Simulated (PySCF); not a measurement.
Some computed properties have been withheld. Give your best values.

Species: C₇H₄FOP.
SMILES: `c1c(cc(P=C=O)cc1)F`

Conformer (atom-mapped SMILES and torsion angles): `[O:1]=[C:2]=[P:3][c:4]1[cH:5][cH:6][cH:7][c:8]([F:9])[cH:10]1`: C2–P3–C4–C5 0°.

```csv
property,level,value
point group of the GFN2-xTB geometry,GFN2-xTB,?
"rotational constants A, B, C of the GFN2-xTB geometry",GFN2-xTB,?
dipole moment,B3LYP/def2-SVPD,1.08 D
HOMO energy,B3LYP/def2-SVPD,-6.35 eV
LUMO energy,B3LYP/def2-SVPD,-2.51 eV
lowest singlet excitation,TDDFT B3LYP/def2-SVPD,?
strongest line among the 8 lowest singlet transitions,TDDFT B3LYP/def2-SVPD,?
lowest triplet excitation (Tamm–Dancoff),TDA B3LYP/def2-SVPD,2.16 eV
static isotropic polarisability,B3LYP/def2-SVPD,110.8 au
electronic spatial extent ⟨r²⟩ about the centre of nuclear charge,B3LYP/def2-SVPD,1885 bohr²
13C chemical shifts (computed TMS as zero) by class,GIAO PBE0/pcSseg-1,?
1H chemical shifts (computed TMS as zero) by class,GIAO PBE0/pcSseg-1,"7.49 (1 H), 7.36 (1 H), 7.26 (1 H), 7.13 (1 H) ppm"
"isotropic shieldings of nuclei other than C and H, by class",GIAO PBE0/pcSseg-1,"-169 (1 O), 284 (1 F), 521 (1 P) ppm"
```

Gas-phase values; electronic properties from PySCF, density fitting. Isolated species at its GFN2-xTB geometry (one conformer only).

**Question.** Give the point group of the GFN2-xTB geometry.

**Answer.** Cs.

**Question.** What are the rotational constants A, B, C of the GFN2-xTB geometry?

**Answer.** 2.913, 0.644, 0.528 GHz.

**Question.** What are the 13C chemical shifts (computed TMS as zero) by class?

**Answer.** 229.6 (1 C), 173.4 (1 C), 136.4 (1 C), 133.3 (1 C), 133.0 (1 C), 125.9 (1 C), 120.0 (1 C) ppm.

**Question.** Give the strongest line among the 8 lowest singlet transitions.

**Answer.** S6 at 5.30 eV (234 nm, f = 0.139).

**Question.** Give the lowest singlet excitation.

**Answer.** 2.48 eV (500 nm, f = 0.001).

1 of the 8 computed singlets lies in the visible range (750 to 380 nm, 1.65 to 3.26 eV), with an oscillator strength of 0.001. The polarisability is 16.42 Å³ as a volume (1 au = 0.148185 Å³), or 1.42 au for each of the 78 electrons. With B = h/(8π²I), that is 505.379 GHz u Å² over I, the principal moments of inertia are 173.5, 784.5 and 958.0 u Å² (most abundant isotopes). The rotational constants make it an asymmetric top with κ = (2B − A − C)/(A − C) = -0.90, nearer the prolate limit (−1). The 8 singlets span 2.48 to 5.85 eV, and their oscillator strengths add up to 0.32.

For the TDDFT job (B3LYP/def2-SVPD), hardware: Arm Neoverse V1, one thread, no GPU, on a shared host. Cost: 64 s wall.
